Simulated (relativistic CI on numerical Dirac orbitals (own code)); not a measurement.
**Mc XV: sensitivity of the levels to the model**

Base calculation: Dirac-Coulomb-Breit CI, separate exchange-only KLI orbitals for each configuration, model QED, unscaled Slater integrals.

Configurations in the expansion (outside the closed core [Xe] 4f14 5d10): 5f14 6s2 6p6 6d, 5f14 6s2 6p6 7s, 5f14 6s2 6p6 6f, 5f14 6s2 6p5 6d2, 5f14 6s2 6p6 7p, 5f14 6s2 6p6 5g, 5f14 6s2 6p6 6g, 5f14 6s2 6p5 6d 6f, 5f14 6s2 6p6 7d, 5f14 6s 6p6 6d2, 5f14 6s2 6p6 8s, 5f14 6s2 6p5 6d 7s, 5f13 6s2 6p6 6d 5g, 5f13 6s2 6p6 6d2, 5f14 6s2 6p6 8p, 5f14 6s2 6p6 7f, 5f14 6s2 6p5 6d 6g, 5f13 6s2 6p6 6d 7s, 5f14 6s 6p6 6d 6f, 5f14 6s2 6p6 9s, 5f14 6s2 6p5 6d 7p, 5f14 6p6 6d3, 5f14 6p5 6d4. Double excitations out of closed p, d and f shells are left out; levels of such configurations are missing from the list, as are those of other unlisted configurations, and high levels can miss mixing partners. These lack a partner that the ground configuration has and come out too high: 5f14 6s2 6p5 6d 6f, 5f14 6s2 6p5 6d 7s, 5f13 6s2 6p6 6d 5g, 5f13 6s2 6p6 6d2, 5f14 6s2 6p5 6d 6g.

The lowest level and the first level of each name with at least 55 % of one term (blank where a level has no safe partner in the second run):

| Level | Base (cm⁻¹) | Shift (cm⁻¹) |
| --- | --- | --- |
| 5f14 6s2 6p6 6d 2D_3/2 | 0 | 0 |
| 5f14 6s2 6p6 6d 2D_5/2 | 59529 | -313 |
| 5f14 6s2 6p6 7s 2S_1/2 | 264109 | +990 |
| 5f14 6s2 6p6 7p 2P°_1/2 | 410826 | +4370 |
| 5f14 6s2 6p5 6d2 4D°_1/2 | 465503 | -4556 |
| 5f14 6s2 6p5 6d2 4G°_9/2 | 527295 | -3836 |
| 5f14 6s2 6p5 6d2 2H°_11/2 | 540004 | -3582 |
| 5f14 6s2 6p5 6d2 2G°_9/2 | 565303 | -4335 |
| 5f14 6s2 6p5 6d2 4G°_11/2 | 588221 | -3580 |
| 5f14 6s2 6p6 7p 2P°_3/2 | 591918 | -913 |
| 5f14 6s2 6p5 6d2 2P°_1/2 | 608372 | -1060 |
| 5f14 6s2 6p5 6d2 2P°_3/2 | 644574 | -3552 |
| 5f14 6s2 6p6 5g 2G_7/2 | 675165 | -2470 |
| 5f14 6s2 6p6 5g 2G_9/2 | 677220 | -3007 |

At this charge energies of transitions that change n are usually good to better than 1 %, and those within a shell (Δn = 0) to a few per cent. Levels and lines within the n = 5 or 6 shells can be off by up to 10 % or somewhat more, and those that change n by about 2 %, since core polarisation is missing.

(1) One thing was changed in a second run, which moved the levels as shown. Which?
A. configuration mixing switched off
B. one mean potential for all configurations
C. valence Slater integrals scaled by 0.9
D. QED terms removed
E. Breit term removed

Results:

(1) A. Configuration mixing switched off. Without mixing, levels that were pushed by configurations of the same parity and J return to their single-configuration places.

LS names give the leading component of a level, which can be under half, so a name can repeat, a term be missing and a line seem to break the LS rules.

Two timed runs behind this needed 4.9 s of wall time each, on one thread of AMD EPYC 7R43 (Zen 3). The hosts were shared with other jobs, which can slow a run.
